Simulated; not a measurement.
Values are calculated unless marked as measured or tabulated.
The hassium ion Hs4+, configuration [Xe] 4f14 5d10 5f14 6s1.5 6p6 6d4 7d0.5 (fractional occupations, a model configuration). Code: a radial shooting solver on a logarithmic mesh with Libxc functionals. Model: Dirac Kohn-Sham, PBEsol, spin-unpolarised, spherical densities, finite nucleus; open shells are shared between the two j in proportion to 2j + 1; Fermi nuclear charge, rms radius 5.97 fm (estimated from 0.836 A^(1/3) + 0.57 fm).

X-ray form factor f0, the Fourier transform of the density (f0(0) = 104):

sin(theta)/lambda (1/angstrom)  f0 (electrons)
0.05                                   103.018
0.1                                    100.376
0.15                                    96.652
0.2                                     92.289
0.25                                    87.603
0.3                                     82.862
0.4                                     73.961
0.5                                     66.308
0.6                                     59.889
0.8                                     49.956
1                                       42.789
1.25                                    36.285
1.5                                     31.303
2                                       23.486

Timing: the run behind this took 0.29 s on one thread (processor not recorded).
